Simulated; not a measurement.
The numbers below are computed, except where a source is named.
The curium ion Cm95+, configuration 1s1.

Level of theory: non-relativistic Kohn-Sham, LB94 model potential, spin-polarised, spherical densities, point nucleus; open shells are filled with parallel spins first (spin-orbit coupling, left out, can overturn this in heavy ions); relativity is left out, which matters for an element this heavy (a radial shooting solver on a logarithmic mesh with Libxc functionals).

Energy parts (eV):
kinetic: 125302.95
electron-nucleus: -250693.00
Hartree: 816.00
(The LB94 potential has no energy functional, so no total or exchange-correlation energy is given.)

Orbitals (lengths in bohr, moments of r in powers of bohr; <r^-3> diverges for s and p1/2; r(90%) holds 90 % of the orbital's charge):
orbital  occ.  eigenvalue (eV)  <r^-3>  r(90%)      <r^2>      <r^4>
1s up       1        -125161.2       -  0.0277  0.0003258  2.655e-07

The highest occupied level is 1s up at -125161 eV. The electron density at the nucleus is 2.814e+05 e/bohr^3. The spin density at the nucleus is 281441 e/bohr^3 (1s 281441). For comparison, the ionisation energy in NIST's Atomic Spectra Database is 145740 eV (theoretical). In exact Kohn-Sham theory the highest level is minus the ionisation energy, but local and semilocal functionals leave it too shallow, through self-interaction and a potential that decays too fast; potentials with the right tail come closer.

Time and hardware: the run behind this took 0.04 s of wall time on one thread (processor not recorded).
